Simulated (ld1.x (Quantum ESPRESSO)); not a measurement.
**Building the PAW potential for potassium (K) (PW91, scalar-relativistic).**

| Property | Result |
| --- | --- |
| Element | potassium |
| Generator | ld1.x (Quantum ESPRESSO) 7.5 |
| Type | PAW |
| Functional | PW91 |
| Relativity | scalar-relativistic |
| Frozen core | [Ar] |
| Valence charge | 1 |
| Reference configuration | 4s1 4p0 |
| Partial waves | 4s (bound): rcut 3.60, rcutus 4.20 bohr; 4s channel at 1.8 Ry: rcut 3.60, rcutus 4.20 bohr; 4p (bound, empty): rcut 3.90, rcutus 4.25 bohr; 4p channel at 3.65 Ry: rcut 3.90, rcutus 4.25 bohr; 3d channel at 0.4 Ry: rcut 4.20, rcutus 4.85 bohr |
| Local potential | all-electron potential smoothed inside 4.25 bohr (lloc = -1) |
| Core correction | Bessel-smoothed model core inside 3.05 bohr |
| Augmentation charge | BESSEL, radius 2.60 bohr |

All-electron outer shells of the reference configuration (PW91, scalar-relativistic, ld1.x):

```tsv
shell	level (eV)	outermost node (bohr)	outermost maximum (bohr)
3s	-35.40	0.48	1.07
3p	-18.88	0.45	1.15
4s	-2.33	1.58	4.18
4p	-0.83	1.88	5.71
```

Task: Does the generator finish with these settings?

Result: No. ld1.x (Quantum ESPRESSO) 7.5 stopped with "new_paw_hamiltonian: negative rho": the spherical valence density built from the smooth waves and the augmentation charge turned negative at some radius.

Timing: the calculation behind this lasted 0.14 s of wall time on one thread (processor not recorded).
